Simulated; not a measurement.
Np25+, configuration [Xe] 4f14. Method: scalar-relativistic Kohn-Sham, PBE, spin-polarised, spherical densities, finite nucleus; Fermi nuclear charge, rms radius 5.7436 fm; computed with a radial shooting solver on a logarithmic mesh with Libxc functionals.

Unscreened Slater integrals over Kohn-Sham orbitals (cm^-1). They are taken over the spin-up orbitals.

\begin{tabular}{lr}
integral & value \\ \hline
F0(5p,5p) & 290650 \\
F2(5p,5p) & 157070 \\
F0(5p,5s) & 302790 \\
G1(5p,5s) & 201970 \\
F0(5p,4f) & 354810 \\
F2(5p,4f) & 116550 \\
G2(5p,4f) & 35995 \\
G4(5p,4f) & 33604 \\
F0(5p,4d) & 353570 \\
F2(5p,4d) & 119100 \\
G1(5p,4d) & 33488 \\
G3(5p,4d) & 34180 \\
F0(5s,5s) & 317510 \\
F0(5s,4f) & 380730 \\
G3(5s,4f) & 44709 \\
F0(5s,4d) & 379280 \\
G2(5s,4d) & 44995 \\
F0(4f,4f) & 586010 \\
F2(4f,4f) & 304370 \\
F4(4f,4f) & 197060 \\
F6(4f,4f) & 143660 \\
F0(4f,4d) & 571710 \\
F2(4f,4d) & 284990 \\
F4(4f,4d) & 184920 \\
G1(4f,4d) & 309570 \\
G3(4f,4d) & 207050 \\
G5(4f,4d) & 150160 \\
F0(4d,4d) & 566310 \\
F2(4d,4d) & 288900 \\
F4(4d,4d) & 195280 \\
\end{tabular}

Cost: the run behind this took 0.22 s (wall time) on one thread (processor not recorded).
